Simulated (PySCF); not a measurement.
# Radial density of Am⁺ (americium, charge +1)

UHF, [Rn] 5f7 7s1, high-spin 9S determinant. All numbers are calculated (PySCF 2.14, the spin-free X2C one-electron Hamiltonian (Gaussian nucleus), in cc-pVDZ-X2C (9s8p6d4f1g, 100 functions)).

| r (bohr) | 4πr²ρ (e/bohr) | 4πr²(ρα − ρβ) |
| --- | --- | --- |
| 0.0110 | 133.9 | 0.0020 |
| 0.0185 | 123.0 | 0.0038 |
| 0.0311 | 174.7 | 0.0071 |
| 0.0524 | 170.4 | -0.0037 |
| 0.0881 | 161.9 | 0.1275 |
| 0.148 | 150.4 | 0.8852 |
| 0.249 | 128.4 | 1.4283 |
| 0.419 | 70.15 | 0.0316 |
| 0.705 | 40.84 | 4.2809 |
| 1.19 | 16.99 | 5.8345 |
| 1.99 | 5.536 | 1.4428 |
| 3.35 | 0.6766 | 0.4261 |
| 5.64 | 0.1136 | 0.1119 |
| 9.49 | 0.001076 | 0.0010 |

Densities and radii are taken from the X2C orbitals without a picture-change correction, which distorts them close to the nucleus.

Spin-orbit coupling, which splits the p, d and f shells strongly at this Z, is absent.

(1) Where is the radial spin density 4πr²(ρα − ρβ) most negative, and why is it negative at all?

Results:

(1) Around r = 0.0524 bohr, down to -0.0037 e/bohr: exchange with the open shell polarises the paired shells in an unrestricted calculation.
